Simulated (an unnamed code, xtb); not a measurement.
One start, two levels: [Si(OH)4]+ (intended: bonds 4 H–O, 4 O–Si), positions of O1 and Si2 exchanged.

```xyz
9

O      0.0000     0.0000     0.0000
Si    -1.4316     0.1712    -0.7490
O     -0.3035     0.0320     1.5957
O      0.6532    -1.3799    -0.5557
O      1.0818     1.1767    -0.2911
H     -2.0455     0.8170    -0.4124
H      0.4291     0.1391     2.1950
H      0.0909    -2.1430    -0.6487
H      1.5255     1.1868    -1.1339
```
Charge +1, spin multiplicity 2.

With GFN2-xTB as run in xtb the first stationary point (minimum) lies 440.3 kcal/mol below the start; it ends as a complex of H2O3 + H2OSi (closest contact O1···Si2 2.3 Å, total charge +1); point group C1.

**Question.** What does PBE0/def2-TZVP, unrestricted in the unnamed code give from the same start?

**Answer.** A different structure: the first stationary point (minimum) lies 447.8 kcal/mol below the start; it rearranges (lost O1–H6, Si2–O4; formed O1–O4, Si2–H6); point group Cs.
Bond lengths (Å): O1–Si2 1.905, O1–O4 1.296, Si2–O3 1.585, Si2–O5 1.585, Si2–H6 1.455, O3–H7 0.960, O4–H8 0.985, O5–H9 0.960; angles (°): Si2–O1–O4 113.2, O1–Si2–O3 99.4, O1–Si2–O5 99.4, O1–Si2–H6 100.7, O3–Si2–O5 123.3, O3–Si2–H6 114.1, O5–Si2–H6 114.1, Si2–O3–H7 130.5, O1–O4–H8 105.1, Si2–O5–H9 130.4. GFN2-xTB: Which piece holds the charge and spin is not read from the run.
GFN2-xTB: This xTB method has no spin polarisation; the multiplicity only sets the occupations.
PBE0: Another start of this set ends 79.3 kcal/mol lower at this level (the intended structure, bonds 4 H–O, 4 O–Si; C2).
PBE0: <S²> = 0.75. Bonds are judged by distance (1.2 times the sum of covalent radii, 1.32 for bridging hydrogen, 1.5 where pieces are held stiffly; atoms across a flat four-ring of two O, N, S or halogen bridges, and doubly bridged s-block atoms, are not joined).
